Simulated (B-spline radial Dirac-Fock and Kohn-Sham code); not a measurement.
# Dipole and non-dipole photoemission parameters of Am 5f5/2

System: neutral americium in the configuration [Rn] 5f7 7s2; threshold 7.62 eV (orbital energy of the model). Level of theory: Dirac-Hartree-Slater photoionisation with a Latter tail; cross sections with all multipoles, angular parameters from the dipole term and its interference with E2; a radial atomic solver.

For linearly polarised light dσ/dΩ = σ/(4π) [1 + β P₂(cos θ) + (δ + γ cos²θ) sin θ cos φ], with θ from the polarisation vector and φ the angle between the beam and the projection of the electron momentum on the plane normal to the polarisation.

```csv
hν (eV),σ (kb),β,γ,δ
69.8,6260,0.388,0.000,0.009
71.4,6150,0.390,0.000,0.009
89.8,4450,0.445,-0.003,0.009
102,3250,0.509,-0.006,0.009
123,1650,0.664,-0.017,0.009
125,1530,0.682,-0.018,0.009
171,225,1.272,-0.109,0.018
196,62.9,1.746,-0.284,0.049
200,50.8,1.797,-0.331,0.059
230,16.5,0.237,-0.574,0.149
300,51.1,-0.532,0.015,0.017
474,87.1,0.336,0.015,-0.007
484,86.6,0.360,0.013,-0.007
646,69.0,0.636,-0.015,-0.001
800,?,?,?,?
893,42.5,0.856,-0.024,0.013
1300,19.6,1.022,0.023,0.035
1620,11.5,1.081,0.087,0.051
1640,11.2,1.083,0.092,0.052
2000,6.64,1.113,0.178,0.068
3140,1.78,1.117,0.465,0.114
4000,0.823,1.087,0.666,0.146
5414.7,0.294,1.026,0.951,0.198
5710,0.244,1.014,1.004,0.208
6000,0.204,1.001,1.054,0.218
6820,0.129,0.968,1.185,0.247
9020,0.0451,0.886,1.476,0.321
11000,0.0208,0.824,1.680,0.385
12000,0.0147,0.797,1.768,0.416
12600,0.0121,0.781,1.817,0.434
```

Q: Give the values at 800 eV.

A: σ = 51.2 kb, β = 0.790, γ = -0.025, δ = 0.007.

Values without a named source are computed, but for edge energies of neutral atoms, which are taken from tables.
